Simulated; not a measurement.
Calculated with an electronic-structure code (gas phase, PBE0-D4/def2-TZVP geometries, no zero-point term in ΔE). CCSD(T)/CBS adds triple-zeta CCSD(T) − MP2 to the extrapolated MP2 energy (def2 sets, frozen cores). Functionals use def2-TZVPP. B3LYP here is the variant with VWN-RPA as its local correlation; programs differ in this. Scalar relativity is left out up to krypton. Each species was taken in one conformer, which may not be the lowest.

Reaction (redistribution): `O[CH2][Zn][SH]` + `CSBO[SiH3]` → `C[S][Zn][SH]` + `OCBO[SiH3]`

`O[CH2][Zn][SH]`:

Cartesian coordinates in Å:
```
O 1.350 1.361 0.639
C 0.299 1.045 -0.270
Zn -0.686 -0.598 0.197
S -1.739 -2.410 0.800
H 2.046 0.708 0.542
H 0.658 1.019 -1.306
H -0.406 1.878 -0.214
H -1.522 -3.003 -0.388
```

`CSBO[SiH3]`:

Cartesian coordinates in Å:
```
C 0.370 -0.751 -2.458
S 0.449 0.314 -0.999
B -0.393 -0.664 0.254
O -0.547 -0.199 1.514
Si -0.119 1.185 2.313
H -0.126 -1.687 -2.204
H -0.187 -0.244 -3.245
H 1.381 -0.956 -2.806
H -0.824 -1.744 -0.036
H -0.715 2.365 1.638
H -0.647 1.063 3.691
H 1.359 1.316 2.339
```

`C[S][Zn][SH]`:

```xyz
8

C    -0.452   -0.936   -1.350
S    -0.694   -1.292    0.423
Zn   -0.044    0.543    1.354
S     0.578    2.387    2.302
H    -0.759   -1.834   -1.886
H     0.593   -0.736   -1.584
H    -1.072   -0.106   -1.684
H     1.851    1.973    2.425
```

`OCBO[SiH3]`:

Z-matrix (Å, degrees):
```
C
B 1 1.568
O 1 1.415 2 111.4
H 1 1.103 2 108.1 3 123.3
H 1 1.103 2 107.9 3 -123.2
O 2 1.354 1 117.8 3 -179.5
H 2 1.203 1 122.0 3 0.5
H 3 0.959 1 108.7 2 -180.0
Si 6 1.654 2 132.1 1 179.9
H 9 1.482 6 108.1 2 121.7
H 9 1.483 6 108.2 2 -119.6
H 9 1.485 6 110.3 2 1.0
```

| level | ΔE (eV) |
| --- | --- |
| B3LYP-D4 | -0.37 |
| SCS-MP2/def2-QZVPP | -0.45 |

Question: What does CCSD(T)/CBS give? (Estimate.)

Answer: Computed: -0.45 eV. The listed levels differ from it by 0.08, 0.00 eV.

Largest T1 diagnostic among the species: 0.014.

From PBE to PBE0 (25 % exact exchange), in def2-TZVPP and without D4, ΔE moves by −0.12 eV. In def2-TZVPP, CCSD(T) changes the Hartree–Fock value by +0.36 eV (the triples alone add +0.06 eV) and MP2 by +0.38 eV.

Wall-clock times of runs on species here (8 to 12 atoms): PBE0-D4/def2-TZVPP single point (4 runs), 2.8 to 3.4 s each; B3LYP-D4/def2-TZVPP single point (4 runs), 4.2 to 5.5 s each; MP2/def2-QZVPP single point (2 runs), 24 to 25 s each; PBE0-D4/def2-TZVP relaxation (4 runs), 25 to 59 s each; PBE0-D4/def2-TZVP vibrational analysis (2 runs), 87 s to 2.8 min each; CCSD(T)/def2-TZVPP single point (2 runs), 3 to 3.1 min each. They ran on 4 threads of Arm Neoverse V1 (where recorded). Some hosts were shared, so the times are rough. The program was a development build.
